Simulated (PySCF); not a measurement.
Input for PySCF:
```python
from pyscf import gto, scf, solvent

mol = gto.M(
    atom='''
C     0.10356918   -1.24085052    0.52503153
C     1.21828014   -0.19107057    0.22537892
Si   -0.08537657    1.02288691   -0.43280626
C    -1.16365139   -0.46343032    0.05155500
H     0.05519672   -1.49141152    1.58048250
H     0.24949851   -2.15910723   -0.03586660
H     1.96268013   -0.53539793   -0.49213124
H     1.77010871    0.12635156    1.10982334
H    -0.19682549    2.35814373   -0.99778320
H    -1.89357284   -0.29256870    0.84246239
H    -1.70100141   -0.95431819   -0.75949220
''',
    basis='6-31g*',
    charge=1,
    verbose=4,
)

mf = scf.RHF(mol)
mf = mf.PCM()
mf.with_solvent.method = 'IEF-PCM'
mf.with_solvent.eps = 32.613
mf.kernel()
```

### Question
What does this run give for the Mulliken (on the basis functions themselves) charges in atom order, HOMO energy, total energy, HOMO-LUMO gap, number of basis functions?

### Answer

```
Quantity                                                                                                                                                             Result
------------------------------------------------------------------  -------------------------------------------------------------------------------------------------------
Mulliken (on the basis functions themselves) charges in atom order  C1 -0.35, C2 -0.64, Si3 1.08, C4 -0.64, H5 0.23, H6 0.23, H7 0.27, H8 0.27, H9 0.02, H10 0.27, H11 0.27
HOMO energy                                                                                                                                                       -12.51 eV
total energy                                                                                                                                                   -406.3736 Eh
HOMO-LUMO gap                                                                                                                                                      12.21 eV
number of basis functions                                                                                                                                                74
```
